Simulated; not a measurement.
A set of 12 reactions (substitution), with CCSD(T)/CBS values in kJ/mol:

| reaction | ΔE |
| --- | --- |
| `CC(C)[O][InH][NH2]` + CH₃NH₂ → `CNC(C)C` + `[NH2][InH][OH]` | -17.9 |
| `[F][Zn][CH2][SeH]` + HCl → `[F][Zn][CH2]Cl` + H₂Se | 29.1 |
| `CCCCOC` + CH₃SH → `CCCCSC` + CH₃OH | -28.8 |
| `N=C(O)O` + CH₃NH₂ → `CNC(=N)O` + H₂O | -31.8 |
| `BN(C)CC` + `OB(Br)Br` → `COB(Br)Br` + `BN(C)C` | 50.6 |
| `C[CH]1[GeH2][B]1F` + `FC([SiH3])S` → `CSC(F)[SiH3]` + `F[B]1[CH2][GeH2]1` | 3.0 |
| `BCBF` + H–F → `FBCF` + BH₃ | 136.2 |
| `C[N]([AlH2])[AlH2]` + `Oc1ccccc1` → `COc1ccccc1` + `[AlH2][NH][AlH2]` | -13.0 |
| `C[CH](C)[GeH]` + `C[NH][Hf]([Cl])([O]C)[N](C)C` → `C[O][Hf]([Cl])([N](C)C)[N](C)C` + `C[CH2][GeH]` | 22.8 |
| `BN(C)CC` + `C[SiH2]O` → `CCO[SiH2]C` + `BNC` | 22.2 |
| `OC([SiH3])Cl` + HI → `OC(Cl)I` + SiH₄ | 29.1 |
| `C[N]([AlH2])[AlH2]` + `C[S][Zn][SH]` → `C[S][Zn][S]C` + `[AlH2][NH][AlH2]` | -31.3 |

Isolated molecules relaxed with PBE0-D4/def2-TZVP; ΔE leaves out vibrations. CBS: MP2 limit from def2 TZ/QZ plus the TZ coupled-cluster correction, frozen cores. This one scheme is used for every species. DFT in def2-TZVPP. def2 core potentials past Kr. For Br, Ge, Hf, I, In, Se outer-core shells are correlated without core-valence functions, which leaves a few kJ/mol of doubt a bond. Scalar relativity is left out up to krypton. Each species was taken in one conformer, which may not be the lowest.

(1) Give the mean, mean absolute and largest difference (level minus CCSD(T)/CBS, kJ/mol) for: PBE-D4, r2SCAN-D4, PBE0-D4, ωB97X-V, ωB97M-V, B2PLYP, r2SCAN, HF/def2-TZVPP, MP2/def2-TZVPP, CCSD/def2-TZVPP, CCSD(T)/def2-TZVPP, HF/def2-QZVPP, MP2/def2-QZVPP, SCS-MP2/def2-QZVPP. (Estimate.)

The largest T1 diagnostic in the set is 0.016, for `[NH2][InH][OH]` (customary mark 0.02).

CCSD(T)/CBS is a level of theory with its own doubt, and the functionals carry their triple-zeta basis error, so these figures describe this set and don't rank the functionals.

Answers

(1) Computed: 
```csv
level,mean,mean absolute,largest
PBE-D4,-1.2,3.4,-6.7
r2SCAN-D4,-1.1,3.5,7.2
PBE0-D4,-0.3,2.2,5.2
ωB97X-V,-1.6,5.4,-16.2
ωB97M-V,-0.5,3.7,-9.4
B2PLYP,-1.5,4.4,-12.5
r2SCAN,-1.0,3.8,8.4
HF/def2-TZVPP,-2.7,12.7,-36.1
MP2/def2-TZVPP,0.7,3.0,7.3
CCSD/def2-TZVPP,1.0,4.1,-8.6
CCSD(T)/def2-TZVPP,0.9,3.1,5.4
HF/def2-QZVPP,-2.8,12.7,-35.8
MP2/def2-QZVPP,0.1,3.8,9.3
SCS-MP2/def2-QZVPP,-0.9,1.6,-4.9
```

Wall-clock times of runs on species here (2 to 25 atoms): PBE-D4/def2-TZVPP single point (44 runs), 0.2 to 23 s each on 2 to 4 threads, plus one NVIDIA H100 GPU for 9 of the runs; wB97X-V/def2-TZVPP single point (44 runs), 0.4 to 37 s each on 2 to 4 threads, plus one NVIDIA H100 GPU for 9 of the runs; MP2/def2-QZVPP single point (29 runs), 4.6 to 73 s each on 2 to 4 threads, plus one NVIDIA H100 GPU for 8 of the runs; PBE0-D4/def2-TZVP vibrational analysis (37 runs), 0.8 s to 17 min each on 2 to 4 threads, plus one NVIDIA H100 GPU for 4 of the runs. They ran on various AMD EPYC, Arm Neoverse and Intel Xeon processors (where recorded). Some hosts and some GPUs were shared, so the times are rough. The program was a development build.
